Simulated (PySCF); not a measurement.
**Electron correlation in Mg (magnesium, neutral)**

[Ne] 3p2, high-spin 3P determinant (an excited configuration). Calculation: PySCF 2.14, in x2c-QZVPPall (9s6p5d2f, 66 functions); scalar relativity by spin-free X2C-1e. Frozen: [Ne]; 2 electrons correlated.

With two correlated electrons CCSD is exact within the correlated space (frozen core and kept virtual orbitals).

```
level  correlation energy (mhartree)
 CCSD                          -8.30
```

Diagnostics: T1 = 0.0027, D1 = 0.0038, largest double amplitude 0.108.

Cost of the coupled-cluster step: roughly 6 core-seconds, for 2 correlated electrons.

Iterations:

```
CC2 = 0
CCSD nocc = (np.int64(2), np.int64(0)), nmo = (61, 61)
frozen orbitals [[0, 1, 2, 3, 4], [0, 1, 2, 3, 4]]
max_cycle = 100
direct = 0
conv_tol = 1e-08
conv_tol_normt = 1e-06
diis_space = 8
diis_start_cycle = 0
Init t2, MP2 energy = -0.00489134124974657
Init E_corr(UCCSD) = -0.00489134125067614
cycle = 1  E_corr(UCCSD) = -0.00677218887957909  dE = -0.00188084763  norm(t1,t2) = 0.0355433
cycle = 2  E_corr(UCCSD) = -0.00758195032552322  dE = -0.000809761446  norm(t1,t2) = 0.0169233
cycle = 3  E_corr(UCCSD) = -0.00830384819155351  dE = -0.000721897866  norm(t1,t2) = 0.00826995
cycle = 4  E_corr(UCCSD) = -0.00830029097596726  dE = 3.55721559e-06  norm(t1,t2) = 0.000512874
cycle = 5  E_corr(UCCSD) = -0.0083034413672615  dE = -3.15039129e-06  norm(t1,t2) = 0.000114625
cycle = 6  E_corr(UCCSD) = -0.00830244101970618  dE = 1.00034756e-06  norm(t1,t2) = 2.47676e-05
cycle = 7  E_corr(UCCSD) = -0.00830192618656564  dE = 5.14833141e-07  norm(t1,t2) = 0.00012007
cycle = 8  E_corr(UCCSD) = -0.00830262871121989  dE = -7.02524654e-07  norm(t1,t2) = 6.4272e-06
cycle = 9  E_corr(UCCSD) = -0.00830238560094507  dE = 2.43110275e-07  norm(t1,t2) = 2.70629e-06
cycle = 10  E_corr(UCCSD) = -0.00830240376061695  dE = -1.81596719e-08  norm(t1,t2) = 2.0758e-07
cycle = 11  E_corr(UCCSD) = -0.0083024033894686  dE = 3.7114835e-10  norm(t1,t2) = 6.96759e-09
UCCSD converged
E(UCCSD) = -199.6985152160748  E_corr = -0.008302403389468596
```
